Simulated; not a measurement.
These are PBE-D3(BJ)/def2-SVP values and carry that method's errors. Isolated molecules, 0 K electronic values unless said otherwise.

Reference species: Si29H36 nanodot (neutral, multiplicity 1).

```yaml
LUMO: -2.43 eV
HOMO–LUMO gap: 3.78 eV
HOMO: -6.21 eV
vertical ionisation energy (Delta-SCF): 7.55 eV
```

After one change: the LUMO falls by 0.11 eV; the HOMO–LUMO gap falls by 0.12 eV; the HOMO is nearly the same; the vertical ionisation energy (Delta-SCF) increases by 0.02 eV.

**Question.** Name the change that produced these shifts. The new species is one of these.
(A) Si29H34S (one Si=S double bond)
(B) Si29H35-NH2
(C) Si29H34O (one Si=O double bond)
(D) Si29H35-Cl

**Answer.** D, Si29H35-Cl
